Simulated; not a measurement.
The gradient vanishes at this geometry of aminoborane.

```xyz
6

B     -0.6816     0.0293    -0.0035
N      0.7006    -0.0301     0.0036
H     -1.3050    -0.9868    -0.0305
H     -1.2157     1.0952     0.0169
H      1.2869     0.7868     0.0260
H      1.2149    -0.8943    -0.0124
```
Charge 0, spin multiplicity 1.

Problem. A frequency calculation with CAM-B3LYP/def2-TZVP, unrestricted as run follows. What does it show?

Solution. Minimum. Modes (cm⁻¹): 645, 755, 860, 1030, 1147, 1166, 1382, 1655, 2595, 2674, 3607, 3695. No other multiplicity that converged ends lower. At this point <S²> = 0.00.
